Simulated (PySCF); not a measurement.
Isomers of C3H7FOSi, mass 106.025 u with the commonest isotopes. Level of theory: PySCF 2.14.0, PBE0-D3(BJ)/def2-SVP geometry optimisation, gas phase. One conformer each, none proved a minimum here; rigid rotors.

Question: Order these by out-of-plane moment Σ m c² = (Ia + Ib − Ic)/2, largest first.
A. `[F:1][C@@H:2]1[CH2:3][CH2:4][O:5][SiH2:6]1` with F1–C2–C3–C4 -77°, C2–C3–C4–O5 -43°, C3–C4–O5–Si6 27°, C4–O5–Si6–C2 -3°
B. `[CH3:1]/[C:2]([F:3])=[CH:4]\[O:5][SiH3:6]` with C2–C4–O5–Si6 -155°
C. `[CH2:1]=[C:2]([CH2:3][F:4])[O:5][SiH3:6]` with C1–C2–C3–F4 -1°, C1–C2–O5–Si6 -175°

Answer: A (29.24 u·Å²), B (6.81 u·Å²), C (4.63 u·Å²).

Question: Order these by dipole moment, largest first.
A. `[CH2:1]=[C:2]([CH2:3][F:4])[O:5][SiH3:6]` with C1–C2–C3–F4 -1°, C1–C2–O5–Si6 -175°
B. `[F:1][C@@H:2]1[CH2:3][CH2:4][O:5][SiH2:6]1` with F1–C2–C3–C4 -77°, C2–C3–C4–O5 -43°, C3–C4–O5–Si6 27°, C4–O5–Si6–C2 -3°
C. `[CH3:1]/[C:2]([F:3])=[CH:4]\[O:5][SiH3:6]` with C2–C4–O5–Si6 -155°

Answer: A (1.95 D), B (1.76 D), C (1.36 D).

Question: Order these by rotational constant B, largest first.
A. `[CH3:1]/[C:2]([F:3])=[CH:4]/[O:5][SiH3:6]` with C2–C4–O5–Si6 -1°
B. `[CH2:1]=[C:2]([CH2:3][F:4])[O:5][SiH3:6]` with C1–C2–C3–F4 -1°, C1–C2–O5–Si6 -175°
C. `[CH3:1]/[C:2]([F:3])=[CH:4]\[O:5][SiH3:6]` with C2–C4–O5–Si6 -155°
D. `[F:1][C@@H:2]1[CH2:3][CH2:4][O:5][SiH2:6]1` with F1–C2–C3–C4 -77°, C2–C3–C4–O5 -43°, C3–C4–O5–Si6 27°, C4–O5–Si6–C2 -3°

Answer: D (3060 MHz), A (1694 MHz), B (1618 MHz), C (1246 MHz).

```json
{"SMILES": "C=C(CF)O[SiH3]", "point group": "near Cs", "Ia (u·Å²)": "92.66", "Ib (u·Å²)": "312.34", "Ic (u·Å²)": "395.74", "κ": "-0.84", "μa (D)": "1.64", "μb (D)": "1.06", "μc (D)": "0.04"}
{"SMILES": "F[C@@H]1CCO[SiH2]1", "point group": "C1", "Ia (u·Å²)": "130.50", "Ib (u·Å²)": "165.15", "Ic (u·Å²)": "237.18", "κ": "0.07", "μa (D)": "0.39", "μb (D)": "0.62", "μc (D)": "1.61"}
{"SMILES": "C/C(F)=C\\O[SiH3]", "point group": "C1", "Ia (u·Å²)": "65.73", "Ib (u·Å²)": "405.44", "Ic (u·Å²)": "457.56", "κ": "-0.96", "μa (D)": "1.24", "μb (D)": "0.49", "μc (D)": "0.26"}
{"SMILES": "C/C(F)=C/O[SiH3]", "point group": "–", "Ia (u·Å²)": "74.22", "Ib (u·Å²)": "298.38", "Ic (u·Å²)": "363.34", "κ": "-0.89", "μa (D)": "1.36", "μb (D)": "0.40", "μc (D)": "0.01"}
```

Time and hardware: 4 timed runs behind this (PBE0-D3(BJ)/def2-SVP geometry optimisation; inputs of 13 atoms) took 46 to 97 s of wall time each, on one thread of various Arm Neoverse processors. The hosts were shared, so the times are rough.
